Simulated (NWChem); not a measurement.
Molecule: AlNH3Cl3; SMILES of its parts N.[Cl][Al]([Cl])[Cl]

```xyz
8

Al     0.0000     0.0000    -0.0001
Cl     0.1384    -2.0787     0.3871
Cl    -1.8694     0.9195     0.3871
Cl     1.7310     1.1592     0.3871
N      0.0000     0.0000    -2.0141
H     -0.0632     0.9507    -2.3854
H     -0.7917    -0.5301    -2.3854
H      0.8550    -0.4206    -2.3854
```
Atoms are numbered in this order, from 1.

This is a stationary point of PBE0/def2-SVP (NWChem), point group C3v. 

### Question
Is it a minimum? If not, what does it relax to?

### Answer
No. It has an imaginary frequency of 107i cm⁻¹. Following that mode (on a finer grid) lowers the energy by 0.6 kcal/mol and ends, with real frequencies alone, at point group C3v:
```xyz
8

Al     0.0000     0.0000     0.0122
Cl     0.4088    -2.0435     0.4095
Cl    -1.9741     0.6678     0.4096
Cl     1.5653     1.3758     0.4094
N      0.0000     0.0000    -2.0019
H      0.7190     0.6319    -2.3614
H     -0.9067     0.3066    -2.3615
H      0.1879    -0.9386    -2.3613
```
